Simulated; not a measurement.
Reactions of `[InH2][B]1CN1`.

Gas-phase electronic energies from the program, PBE0-D4/def2-TZVP geometries. CCSD(T)/CBS adds triple-zeta CCSD(T) − MP2 to the extrapolated MP2 energy (def2 sets, frozen cores). This one scheme is used for every species. Elements past krypton have def2 core potentials. For In outer-core shells are correlated without core-valence functions, which leaves a few kJ/mol of doubt a bond. One conformer a species, not always the lowest. Close contacts that the SMILES don't draw, and that count in the energies: In···S 2.82 Å in `CS[CH](O)[InH2]`.

Q: Order these by ΔE at CCSD(T)/CBS, lowest first. (Best estimate.)
A. `[InH2][B]1CN1` + BH₃ → `BB1CN1` + `[InH3]`
B. `[InH2][B]1CN1` + `CSCO` → `CS[CH](O)[InH2]` + `B1CN1`
C. `[InH2][B]1CN1` + NH₃ → `[NH2][InH2]` + `B1CN1`
D. `[InH2][B]1CN1` + H–F → `[F][InH2]` + `B1CN1`
E. `[InH2][B]1CN1` + `N=C=O` → `O=C=[N][InH2]` + `B1CN1`

A: E (-17.7 kcal/mol), D (-15.6 kcal/mol), C (-2.9 kcal/mol), A (+2.6 kcal/mol), B (+8.3 kcal/mol).

Largest T1 diagnostic: 0.018, for `N=C=O`.

Wall-clock times of runs on species here: PBE0-D4/def2-TZVP vibrational analysis (12 runs), 1.2 s to 2.4 min each. They ran on 2 to 4 threads of various AMD EPYC, Arm Neoverse and Intel Xeon processors (where recorded). Some shared hosts; development build.
